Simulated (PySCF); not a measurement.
The PySCF input:
```python
from pyscf import gto, scf, mp

mol = gto.M(
    atom='''
C     2.332188   -0.102224    0.030007
C     0.870629   -0.440326   -0.248995
C    -0.058866    0.758330   -0.162425
C    -1.563589    0.264713   -0.208188
O    -1.904385   -0.581487    0.711625
H     2.700374    0.631651   -0.688668
H     2.440838    0.319133    1.028525
H     2.962160   -0.991019   -0.037132
H     0.501031   -1.168336    0.476973
H     0.784252   -0.890412   -1.243046
H     0.098950    1.271254    0.790926
H     0.134277    1.469103   -0.976678
H    -2.173948    1.249276   -0.213414
H    -1.695027   -0.121713   -1.292883
''',
    basis='6-31g**',
    charge=-1,
    spin=0,
    verbose=4,
)

mf = scf.RHF(mol)
mf.kernel()

pt = mp.MP2(mf, frozen=5)
pt.kernel()
print('E(MP2) = %.10f' % pt.e_tot)
```

**Question.** What nuclear repulsion energy does MP2/6-31G** (PySCF) give?

**Answer.** 179.1807 Eh

**Question.** What is the computed SCF-reference Mulliken (on the basis functions themselves) charges in atom order (MP2/6-31G**)?

**Answer.** C1 -0.32, C2 -0.19, C3 -0.21, C4 0.35, O5 -0.90, H6 0.07, H7 0.09, H8 0.06, H9 0.14, H10 0.06, H11 0.05, H12 0.01, H13 -0.11, H14 -0.11

**Question.** Estimate the total energy that MP2/6-31G** returns for this input.

**Answer.** -232.283420 Ha
